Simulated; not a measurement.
Harmonic frequencies (cm⁻¹) at PBE0-D4/def2-TZVPD from the program: 192, 192, 192, 225, 225, 225, 263, 263, 263, 544, 544, 544, 546, 546, 567.

Problem. Which molecule is it?
A. `[F][Pt-2]([F])([F])([F])([F])[F]`
B. `ClCC(Cl)(Cl)Cl`
C. `[SiH]`•
D. `[F][Ga]`

Solution. A.

Wall-clock time of a run on species here: PBE0-D4/def2-TZVPD vibrational analysis, 70 s. It ran on one NVIDIA H100 GPU, with 2 threads of AMD EPYC 7R13. Shared host and GPU; development build.
